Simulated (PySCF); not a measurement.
Job file and geometry (Å, from GFN2-xTB) of an NMR shielding run on `[H]/N=C\C(C)(C)[SiH2]B(C)C`, C$_{6}$H$_{16}$BNSi, PySCF 2.14.0, density-fitted response routines, GIAO PBE0/pcSseg-1 NMR shielding, non-relativistic, gas phase; density fitting, a coarse starting grid and PySCF grid level 2 are the driver's defaults:

```
$ OMP_NUM_THREADS=1 python probes_run.py task.json out

{"job": {"kind": "nmr", "xc": "PBE0", "basis": "pcSseg-1"}, "charge": 0, "multiplicity": 1}
C      2.425066     1.170795     1.110207
B      1.817743     0.087836     0.138727
C      2.369850    -1.382367     0.196402
Si     0.355817     0.530316    -1.096057
C     -1.347202     0.053499    -0.259547
C     -1.520500     0.857333     1.026830
C     -2.501209     0.343784    -1.214864
C     -1.238863    -1.405691    -0.013429
N     -0.894150    -2.029769     1.026107
H      3.280810     1.621517     0.602076
H      1.753662     1.992968     1.351530
H      2.812220     0.760629     2.041941
H      1.593141    -2.023714     0.623189
H      3.263643    -1.514828     0.803838
H      2.565737    -1.798797    -0.791007
H      0.157542     1.951770    -1.450096
H      0.334200    -0.172597    -2.394410
H     -1.584070     1.919441     0.799112
H     -0.682358     0.711859     1.707405
H     -2.437309     0.565342     1.542193
H     -3.454973     0.097103    -0.746497
H     -2.407585    -0.240950    -2.127258
H     -2.518538     1.397182    -1.486153
H     -1.434097    -2.029346    -0.884079
H     -0.719512    -1.439167     1.839052
```

Question: Write the output of this run.

Answer: 
```
coarse grid: 20208 points
cycle   1  E = -606.6329851693  dE =  7.092e-01  |g| = 5.969e-01  |ddm| = 4.309e+00
cycle   2  E = -606.5904273561  dE =  4.256e-02  |g| = 7.453e-01  |ddm| = 1.249e+00
cycle   3  E = -606.7207156233  dE = -1.303e-01  |g| = 1.426e-01  |ddm| = 7.582e-01
cycle   4  E = -606.7249267201  dE = -4.211e-03  |g| = 4.617e-02  |ddm| = 1.563e-01
cycle   5  E = -606.7253930160  dE = -4.663e-04  |g| = 1.103e-02  |ddm| = 5.689e-02
cycle   6  E = -606.7254222903  dE = -2.927e-05  |g| = 3.235e-03  |ddm| = 1.470e-02
cycle   7  E = -606.7254247546  dE = -2.464e-06  |g| = 5.884e-04  |ddm| = 3.790e-03
final grid: 187328 points
cycle   8  E = -606.7742533732  dE = -6.043e-05  |g| = 1.023e-02  |ddm| = 4.555e-02
cycle   9  E = -606.7742451827  dE =  8.190e-06  |g| = 1.172e-02  |ddm| = 2.022e-02
cycle  10  E = -606.7742804003  dE = -3.522e-05  |g| = 7.407e-04  |ddm| = 1.114e-02
cycle  11  E = -606.7742805205  dE = -1.203e-07  |g| = 2.674e-04  |ddm| = 1.030e-03
cycle  12  E = -606.7742805375  dE = -1.692e-08  |g| = 5.468e-05  |ddm| = 2.751e-04
cycle  13  E = -606.7742805381  dE = -6.294e-10  |g| = 2.565e-05  |ddm| = 1.020e-04
converged SCF energy = -606.7742805381

GIAO shielding tensors (ppm)
atom      isotropic    diamagn.    paramagn.     s11        s22        s33       span
  0 C      160.946     253.588     -92.642    133.162    170.409    179.267     46.106
  1 B       -6.487     196.572    -203.059    -80.737    -72.754    134.032    214.769
  2 C      158.765     254.727     -95.962    126.004    169.425    180.866     54.862
  3 Si     403.282     884.141    -480.859    373.826    394.626    441.395     67.569
  4 C      145.834     254.073    -108.239    118.920    154.258    164.324     45.404
  5 C      165.370     249.675     -84.305    150.483    162.577    183.050     32.566
  6 C      158.988     246.406     -87.418    141.830    149.727    185.408     43.578
  7 C        2.697     255.326    -252.629   -116.730     13.302    111.518    228.248
  8 N      -60.750     326.792    -387.542   -353.162    -87.492    258.406    611.568
  9 H       30.821      29.190       1.631     26.430     29.342     36.692     10.262
 10 H       29.858      33.013      -3.154     26.396     29.997     33.182      6.785
 11 H       30.105      31.285      -1.180     27.267     28.884     34.165      6.897
 12 H       30.279      32.777      -2.498     25.857     29.056     35.923     10.065
 13 H       30.141      30.524      -0.383     26.693     28.993     34.738      8.045
 14 H       30.244      31.445      -1.201     25.786     29.915     35.031      9.245
 15 H       27.968      32.519      -4.551     25.518     26.219     32.169      6.651
 16 H       27.881      32.415      -4.534     25.161     26.200     32.280      7.119
 17 H       30.410      32.569      -2.159     27.217     28.358     35.655      8.438
 18 H       30.575      34.567      -3.991     26.554     29.259     35.913      9.359
 19 H       30.932      32.095      -1.163     26.803     27.857     38.137     11.334
 20 H       30.528      30.200       0.328     26.361     27.721     37.504     11.144
 21 H       30.015      30.885      -0.871     25.782     28.284     35.978     10.196
 22 H       30.326      30.611      -0.285     26.442     28.546     35.991      9.549
 23 H       23.798      32.895      -9.097     20.599     22.672     28.124      7.525
 24 H       22.317      37.326     -15.009     12.107     25.839     29.006     16.899
```

Size and cost of the density-fitted run: 240 basis functions, 2.1 min wall time on 1 thread of an Arm Neoverse N1, shared host; peak memory 1.1 GiB.
